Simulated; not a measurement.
Correlation energies from several functionals, in hartree. Species: Cr+ [Ar] 3d5; B3+ [He]; Cm+ [Rn] 5f7 7s2; Cl2+ [Ne] 3s2 3p3. Calculated with a radial shooting solver on a logarithmic mesh with Libxc functionals: non-relativistic Kohn-Sham, exchange-only B88, spin-polarised, spherical densities, point nucleus. Every spin shell is full or empty, so the densities are truly spherical. Functionals are evaluated on that one density, not self-consistently.

| functional | Cr+ | B3+ | Cm+ | Cl2+ |
|---|---|---|---|---|
| PW92 | -1.9187 | -0.16256 | -10.088 | -1.1949 |
| VWN5 | -1.9284 | -0.16343 | -10.128 | -1.2011 |
| Wigner | -1.1090 | -0.10593 | -5.0560 | -0.70530 |
| Chachiyo | -1.8819 | -0.15942 | -9.9769 | -1.1709 |
| PBE | -0.97491 | -0.046362 | -6.0093 | -0.55315 |
| PBEsol | -1.1241 | -0.059419 | -6.7076 | -0.65032 |
| P86 | -1.1033 | -0.052702 | -6.7449 | -0.63057 |
| SCAN | -0.97817 | -0.042305 | -6.0812 | -0.55262 |
| r2SCAN | -0.98487 | -0.042305 | -6.0923 | -0.55798 |
| Tao-Mo | -0.91711 | -0.032185 | -5.8937 | -0.50713 |

Cost: 4 timed runs behind this took 0.11 to 0.51 s of wall time each, on one thread (processor not recorded).
